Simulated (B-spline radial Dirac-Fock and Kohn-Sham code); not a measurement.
Photoemission from Es⁴⁺ at 3450 eV, detector at θ = 45°, φ = 0°

System: the Es⁴⁺ ion, configuration 1s2 2s2 2p6 3s2 3p6 3d10 4s2 4p6 4d10 4f14 5s2 5p6 5d10 5f9 6s2 6p6. Calculated with a radial atomic solver, using Dirac-Hartree-Slater photoionisation with a Latter tail; cross sections with all multipoles, angular parameters from the dipole term and its interference with E2. Thresholds are orbital energies of the model. For linearly polarised light dσ/dΩ = σ/(4π) [1 + β P₂(cos θ) + (δ + γ cos²θ) sin θ cos φ], with θ from the polarisation vector and φ the angle between the beam and the projection of the electron momentum on the plane normal to the polarisation. The dipole factor is 1 + βP₂ and the non-dipole term is the rest of the bracket. Open shells are filled statistically over j.

```csv
subshell,threshold (eV),σ (kb),β,γ,δ,dipole factor,non-dipole term,dσ/dΩ (kb/sr)
4s,1909.4,9.58,1.52,1.00,0.001,1.379,+0.354,1.32
4p1/2,1726.8,11.0,1.42,0.72,0.001,1.354,+0.256,1.40
4p3/2,1368.4,35.8,1.38,0.23,0.000,1.345,+0.081,4.07
4d3/2,1076.4,46.0,1.19,-0.07,0.019,1.297,-0.013,4.70
4d5/2,1012.0,64.3,1.33,-0.06,0.017,1.332,-0.008,6.77
4f5/2,625.9,37.3,1.08,0.42,0.124,1.270,+0.235,4.47
4f7/2,608.0,46.1,1.07,0.45,0.125,1.266,+0.247,5.55
5s,480.8,3.17,1.60,0.67,-0.003,1.400,+0.235,0.413
5p1/2,404.9,3.49,1.63,0.36,-0.019,1.408,+0.116,0.423
5p3/2,311.8,9.70,1.54,0.08,-0.007,1.385,+0.025,1.09
5d3/2,199.2,9.73,1.34,-0.03,0.023,1.336,+0.006,1.04
5d5/2,185.1,13.3,1.42,0.01,0.019,1.356,+0.019,1.46
5f5/2,60.00,2.90,1.12,0.48,0.116,1.281,+0.252,0.353
5f7/2,57.77,3.53,1.10,0.51,0.117,1.275,+0.264,0.432
6s,109.6,0.718,1.62,0.60,-0.004,1.404,+0.210,0.0922
6p1/2,85.56,0.688,1.67,0.30,-0.019,1.417,+0.092,0.0826
6p3/2,68.66,1.71,1.57,0.06,-0.007,1.392,+0.017,0.192
```
